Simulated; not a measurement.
Reactions of `C[SiH2][SiH2][AlH2]`.

Calculated with an electronic-structure code (gas phase, PBE0-D4/def2-TZVP geometries, no zero-point term in ΔE). CCSD(T)/CBS adds triple-zeta CCSD(T) − MP2 to the extrapolated MP2 energy (def2 sets, frozen cores). This one scheme is used for every species. One conformer a species, not always the lowest.

| reaction | MP2/CBS(def2) (kcal/mol) | CCSD(T)/CBS(def2) (kcal/mol) |
| --- | --- | --- |
| `C[SiH2][SiH2][AlH2]` + `SC1C[SiH2]1` → `C[SiH2][SiH2]S` + `[AlH2][CH]1C[SiH2]1` | -31.3 | -28.8 |
| `C[SiH2][SiH2][AlH2]` + `F[SiH3]` → `C[SiH2][SiH2][SiH2]F` + `[AlH3]` | 3.4 | 3.5 |
| `C[SiH2][SiH2][AlH2]` + `OB(O)O` → `C[SiH2]OB(O)O` + `[AlH2][SiH3]` | -22.0 | -21.1 |
| `C[SiH2][SiH2][AlH2]` + H₂O → `C[SiH2]O` + `[AlH2][SiH3]` | -19.7 | -18.7 |

Largest T1 diagnostic: 0.012, for `C[SiH2][SiH2][AlH2]`.

Wall times of runs on species here: PBE0-D4/def2-TZVP vibrational analysis (8 runs), 0.8 s to 3.6 min each. They ran on 2 to 4 threads of AMD EPYC 9R45 or Arm Neoverse V1 (where recorded). Some shared hosts; development build.
